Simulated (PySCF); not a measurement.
## How methods differ on the ionisation energy of Pu(57+)

Pu(57+) [Kr] 4d1 (2D) → Pu(58+) [Kr] (1S), as a difference of total energies. All numbers are calculated (PySCF 2.14, scalar relativity by spin-free X2C-1e, in an even-tempered Gaussian basis (18 s from 8.3 bohr⁻², ratio 2.5; 14 p from 11 bohr⁻², ratio 2.5; 8 d from 11 bohr⁻², ratio 2.5; 4 f from 44 bohr⁻², ratio 2.7; 3 g from 66 bohr⁻², ratio 2.7)). Correlated levels: outer shells: [Ar] 3d10 frozen; virtual orbitals above 40 to 60 times the deepest correlated orbital energy dropped. The calculations carry no spin-orbit coupling.

```csv
method,ionisation energy (eV)
UHF,3487.3
BLYP,3490.8
B2PLYP,3489.3
MP2 (outer shells),3487.1
SCS-MP2 (outer shells),3487.1
```

Breit and QED terms and the two-electron picture change are absent.

The reference lies between the lowest fine-structure levels, while these numbers refer to the centres of the terms.

For comparison: 3527 ± 6 eV (theoretical estimate listed by NIST; NIST Atomic Spectra Database, ionization energies).
